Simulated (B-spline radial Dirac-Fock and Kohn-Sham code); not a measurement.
Magnetic form factor of the 5d shell of Md²⁵⁺

System: the Md²⁵⁺ ion in the configuration [Xe] 4f14 5d8.

Method: Dirac-Fock densities. Computed with a radial B-spline solver. ⟨j_K⟩ is the integral of the 5d radial density with the spherical Bessel function j_K(4πsr), s = sin θ/λ.

| s (Å⁻¹) | ⟨j0⟩ | ⟨j2⟩ | ⟨j4⟩ |
| --- | --- | --- | --- |
| 0 | 1.0000 | 0.0000 | 0.0000 |
| 0.05 | 0.9911 | 0.0036 | 0.0000 |
| 0.1 | 0.9646 | 0.0141 | 0.0001 |
| 0.15 | 0.9218 | 0.0308 | 0.0003 |
| 0.2 | 0.8646 | 0.0527 | 0.0010 |
| 0.25 | 0.7954 | 0.0785 | 0.0024 |
| 0.3 | 0.7171 | 0.1065 | 0.0048 |
| 0.35 | 0.6327 | 0.1352 | 0.0083 |
| 0.4 | 0.5454 | 0.1629 | 0.0133 |
| 0.45 | 0.4582 | 0.1881 | 0.0198 |
| 0.5 | 0.3739 | 0.2095 | 0.0278 |
| 0.6 | 0.2228 | 0.2376 | 0.0479 |
| 0.7 | 0.1051 | 0.2433 | 0.0713 |
| 0.8 | 0.0256 | 0.2277 | 0.0948 |
| 0.9 | -0.0179 | 0.1959 | 0.1150 |
| 1 | -0.0323 | 0.1546 | 0.1289 |
| 1.1 | -0.0266 | 0.1109 | 0.1348 |
| 1.2 | -0.0098 | 0.0704 | 0.1326 |
| 1.4 | 0.0297 | 0.0127 | 0.1080 |
| 1.6 | 0.0525 | -0.0097 | 0.0702 |

Radial moments of the shell: ⟨r²⟩ = 0.4875, ⟨r⁴⟩ = 0.3323, ⟨r⁶⟩ = 0.2913 in powers of bohr.
